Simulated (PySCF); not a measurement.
Spectrum to structure. Method: TDDFT B3LYP/def2-SVPD, vertical, gas phase, core orbitals frozen in the response (PySCF 2.14.0, density-fitted response routines). Geometries: PBE0-D3(BJ)/def2-SVP, one conformer each. Relativistic effects are left out although some hold elements past zinc.

| state | E (eV) | λ (nm) | f |
| --- | --- | --- | --- |
| S1 | 4.29 | 288.7 | 0.043 |
| S2 | 5.49 | 225.8 | 0.0063 |
| S3 | 5.66 | 219.0 | 0.0003 |
| S4 | 5.84 | 212.1 | 0.074 |
| S5 | 5.92 | 209.4 | 0.0072 |
| S6 | 6.00 | 206.7 | 0.0077 |
| S7 | 6.19 | 200.4 | 0.0055 |
| S8 | 6.39 | 193.9 | 0.055 |
| S9 | 6.63 | 187.0 | 0.229 |
| S10 | 6.78 | 182.9 | 0.089 |

**Question.** Which candidate is it? All have the formula C5H10GeSi.
A. `C#C[Si@@H](C=C)[CH2][GeH3]`
B. `[SiH3]CC1=[CH][GeH2][CH]=C1`
C. `C=C[SiH2]C#[C][GeH2][CH3]`
D. `[CH](/[GeH2][CH2][SiH3])=C/C#C`

**Answer.** B. Its S1, at 4.29 eV, is the lowest among the candidates; the nearest of the others has S1 at 5.01 eV. S1 is HOMO→LUMO (97%). Löwdin shares by element: HOMO carbon 81% or more (atoms not listed hold the other 19%); LUMO carbon 71% or more (atoms not listed hold the other 29%). At the same level the other candidates give, for their lowest levels:
- `C#C/C=[CH]\[GeH2][CH2][SiH3]`: 5.01 eV (f 0.002); 5.11 eV (f 0.226); 5.85 eV (f 0.005); 5.91 eV (f 0.006); 5.96 eV (f 0.009); T1 3.25 eV; HOMO -7.05, LUMO -1.64 eV
- `C#C[Si@@H](C=C)[CH2][GeH3]`: 5.89 eV (f 0.006); 5.98 eV (f 0.012); 6.08 eV (f 0.001); 6.32 eV (f 0.006); 6.53 eV (f 0.006); T1 4.28 eV; HOMO -7.71, LUMO -0.83 eV
- `C=C[SiH2]C#[C][GeH2][CH3]`: 5.58 eV (f 0.000); 5.75 eV (f 0.006); 5.76 eV (f 0.006); 6.19 eV (f 0.000); 6.21 eV (f 0.010); T1 4.27 eV; HOMO -7.60, LUMO -0.75 eV

The values belong to the conformer `[SiH3:1][CH2:2][C:3]1=[CH:4][GeH2:5][CH:6]=[CH:7]1`: Si1–C2–C3–C4 98°.
Triplets come from the Tamm–Dancoff approximation.

Cost: 4 timed runs behind this (TDDFT B3LYP/def2-SVPD; inputs of 17 atoms) took 2.8 to 7.4 min of wall time each, on one thread of Arm Neoverse V1. The hosts were shared with other jobs, which can slow a run.
